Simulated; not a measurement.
A set of 12 reactions (hydrogenolysis), with CCSD(T)/CBS values in kJ/mol:

| reaction | ΔE |
| --- | --- |
| `F[SiH](Cl)[SiH2]Cl` + H₂ → `[SiH3]Cl` + `F[SiH2]Cl` | -30.0 |
| `C[Si](C)(C)[CH2][Ga]([F])[F]` + H₂ → `[CH3][Ga]([F])[F]` + `C[SiH](C)C` | -0.5 |
| `Cl[Si]1(I)CO1` + H₂ → `Cl[SiH]1CO1` + HI | 65.4 |
| `C#C[O][Ga]([OH])[Cl]` + H₂ → `[OH][GaH][Cl]` + `C#CO` | 36.6 |
| `CC(C)(C)C1C=CC=C1` + H₂ → `C1=CCC=C1` + `CC(C)C` | -48.5 |
| `COC(F)CF` + H₂ → `COC(C)F` + H–F | -119.2 |
| `Cc1ccc(-c2ccccc2)cc1` + H₂ → `Cc1ccccc1` + `c1ccccc1` | -32.0 |
| `Brc1cccs1` + H₂ → `c1ccsc1` + HBr | -84.2 |
| `CC[SiH](N)F` + H₂ → `CC[SiH2]F` + NH₃ | 52.4 |
| `O[Si](O)(F)[SiH2]Cl` + H₂ → `O[SiH](F)[SiH2]Cl` + H₂O | 99.8 |
| `C=[CH][GeH]([OH])[SH]` + H₂ → `[OH][GeH2][SH]` + `C=C` | -16.5 |
| `N=[C](F)[Zn][F]` + H₂ → `[F][ZnH]` + `N=CF` | -36.5 |

Calculated with an electronic-structure code (gas phase, PBE0-D4/def2-TZVP geometries, no zero-point term in ΔE). CCSD(T)/CBS is the MP2 limit (def2-TZVPP, def2-QZVPP) plus CCSD(T) − MP2 in def2-TZVPP, frozen cores. This one scheme is used for every species. DFT in def2-TZVPP. B3LYP here is the variant with VWN-RPA as its local correlation; programs differ in this. def2 core potentials past Kr. For Br, Ga, Ge, I outer-core shells are correlated without core-valence functions, which leaves a few kJ/mol of doubt a bond. Scalar relativity is left out up to krypton. One conformer a species, not always the lowest.

(1) Give the mean, mean absolute and largest difference (level minus CCSD(T)/CBS, kJ/mol) for: PBE-D4, r2SCAN-D4, B3LYP-D4, PBE, r2SCAN, PBE0, B3LYP, HF/def2-TZVPP, SCS-MP2/def2-TZVPP, CCSD(T)/def2-TZVPP, HF/def2-QZVPP, SCS-MP2/def2-QZVPP, HF/CBS(def2), MP2/CBS(def2). (Estimate.)

The largest T1 diagnostic in the set is 0.018, for `[F][ZnH]` (customary mark 0.02).

CCSD(T)/CBS is a level of theory with its own doubt, and the functionals carry their triple-zeta basis error, so these figures describe this set and don't rank the functionals.

Answers

(1) The calculation gave: 
```
             level   mean  mean absolute  largest
            PBE-D4    2.6            6.0     18.7
         r2SCAN-D4    2.4            4.1     12.5
          B3LYP-D4   -0.3            4.0     12.2
               PBE   -5.7            9.9    -26.8
            r2SCAN   -0.1            4.6    -14.4
              PBE0   -9.1           10.4    -27.1
             B3LYP  -13.5           15.3    -39.8
     HF/def2-TZVPP  -25.1           26.7    -51.6
SCS-MP2/def2-TZVPP   -0.1            4.5    -11.4
CCSD(T)/def2-TZVPP   -1.1            3.0    -10.3
     HF/def2-QZVPP  -25.3           26.8    -51.8
SCS-MP2/def2-QZVPP    0.3            3.0     -9.0
      HF/CBS(def2)  -25.3           26.8    -51.8
     MP2/CBS(def2)    7.3            8.4     16.1
```

Wall times of runs on species here (2 to 25 atoms): PBE-D4/def2-TZVPP single point (37 runs), 0.1 to 12 s each on 2 to 4 threads, plus one NVIDIA H100 GPU for 4 of the runs; B3LYP-D4/def2-TZVPP single point (37 runs), 0.1 to 11 s each on 2 to 4 threads, plus one NVIDIA H100 GPU for 4 of the runs; PBE0-D4/def2-TZVP relaxation (37 runs), 0.15 s to 1.8 min each on 2 to 4 threads, plus one NVIDIA H100 GPU for 5 of the runs; PBE0-D4/def2-TZVP vibrational analysis (32 runs), 0.15 s to 4.5 min each on 2 to 4 threads, plus one NVIDIA H100 GPU for 2 of the runs. They ran on various AMD EPYC, Arm Neoverse and Intel Xeon processors (where recorded). Some hosts and some GPUs were shared, and the program was a development build.
